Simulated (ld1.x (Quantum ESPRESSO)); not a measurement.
Logarithmic derivatives: Pu (Z = 94), RRKJ

ld1.x (Quantum ESPRESSO) 7.5 input, shortened:

```
&input
   title='Pu', zed=94., rel=0, dft='WC', iswitch=3,
   config='[Rn] 5f6 6d0 7s2 7p0'
 /
 &inputp
   pseudotype=2, tm=.false., rho0=0.001, lloc=-1, rcloc=2.00,
   nlcc=.false.
 /
4
6S  1  0   2.00   0.00  2.65  2.65  0.0
6P  2  1   6.00   0.00  3.20  3.20  0.0
6D  3  2   0.00   0.00  2.50  2.50  0.0
5F  4  3   6.00   0.00  1.40  1.40  0.0
 &test
   configts(1)='5f6 6s2 6p6 6d0 7s2 7p0'
 /
```

Occupied shells without a wave of their own: 7s. They enter only through the test configuration that unscreens the potential.

The phase is arctan(r·u′/u) with u = r·R(r), unwrapped; energies in Ry, scanned from -5 to 5 Ry. A pole is an energy at which the radial function vanishes at the test radius. The pseudo phase is shifted by a multiple of π to meet the all-electron one at the reference energy, and phase errors are pseudo minus all-electron; the curves can meet again beyond the range given. Levels narrower than the energy grid can be missing from the lists of poles.

For each channel, where are the poles, and over which energies does the pseudopotential scatter like the atom?

```
channel  radius (bohr)  reference energy (Ry)  poles, all-electron       poles, pseudo  unbroken range about the reference energy with phases within 0.05 rad  phase error 1 Ry above the reference energy (rad)
      s           3.49                  -2.58          -2.54, 1.87  -2.54, -0.80, 1.98                                                             below -1.0                                             -0.003
      p           3.49                  -1.55          -1.44, 2.71   -1.44, 1.71, 4.54                                                              below 0.0                                             -0.009
      d           3.49                  -0.20           0.32, 4.47          0.32, 4.11                                                              below 1.7                                             -0.003
      f           3.49                  -0.61          -0.58, 2.59         -0.58, 2.67                                                              below 1.0                                             +0.003
```

An occupied level of the Bessel-basis test differs from the generator's by 0.02 Ry, so cutoffs and ghosts were not judged.

Phases in the s channel:

```csv
E (Ry),all-electron,pseudo
-5.00,1.431,1.431
-4.48,1.421,1.421
-3.96,1.408,1.408
-3.44,1.388,1.388
-2.92,1.341,1.341
-2.40,-1.705,-1.705
-1.88,-1.788,-1.789
-1.36,-1.851,-1.858
-0.84,-1.964,-3.088
-0.32,-2.296,-5.304
0.20,-3.700,-6.530
0.72,-4.433,-7.516
1.24,-4.614,-7.733
1.76,-4.699,-7.826
2.28,-4.757,-7.887
2.80,-4.812,-7.942
3.32,-4.881,-8.009
3.84,-5.010,-8.129
4.36,-5.455,-8.537
4.88,-7.101,-10.242
```

Time and hardware: the calculation behind this took 7.2 s of wall time on one thread (processor not recorded).
